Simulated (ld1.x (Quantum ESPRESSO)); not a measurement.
## Transferability test, TM potential for Ra (Z = 88)

| Property | Result |
| --- | --- |
| Element | radium (Ra) |
| Generator | ld1.x (Quantum ESPRESSO) 7.5 |
| Type | norm-conserving Troullier–Martins (Kleinman–Bylander form) |
| Functional | LDA (PZ) |
| Relativity | non-relativistic |
| Frozen core | [Rn] |
| Valence charge | 2 |
| Reference configuration | 6d0 7s2 7p0 |
| Partial waves | 7s (bound): rc 4.20 bohr; 7p (bound, empty): rc 3.40 bohr; 6d (bound, empty): rc 4.20 bohr |
| Local potential | all-electron potential smoothed inside 2.55 bohr (lloc = -1) |
| Core correction | a·sin(br)/r model core, default radius (core density twice the valence density) |

Energies are relative to the spin-unpolarised reference configuration 6d0 7s2 7p0; without spin polarisation the order of configurations can differ from experiment. Spin-polarised rows fill each open shell by Hund’s rule, majority spin first.

```tsv
valence configuration	charge	ΔE all-electron (eV)	error AE − PS (meV)
6d0 7s1 7p0	+1	5.109	-0.5
6d0 7s1.5 7p0	+0.5	2.041	+0.5
6d1 7s1 7p0	0	0.550	-28
6d0 7s0 7p1	+1	7.335	-23
6d0 7s0 7p2	0	3.612	-9.3
6d1 7s0 7p0	+1	4.965	-32
6d0 7s1 7p0 (spin-polarised)	+1	4.978	-2.0
6d0 7s1.5 7p0 (spin-polarised)	+0.5	2.016	+0.7
```

**Question.** What are ΔE and the potential's error for 6d0 7s1 7p1?

**Answer.** ΔE = 1.768 eV all-electron; the error (AE − PS) is -1.2 meV.

Levels in the configuration 6d0 7s0 7p2:

```csv
level,all-electron (eV),pseudo (eV)
7p,-2.108,-2.113
```

Note: ghost states, extra bound levels that the all-electron valence spectrum of the same l lacks: s at -53.0 eV, p at -10.9 eV. A true bound ghost makes a file unfit for plane-wave use.

Cost: the calculation behind this needed 1.9 s of wall time on one thread (processor not recorded).
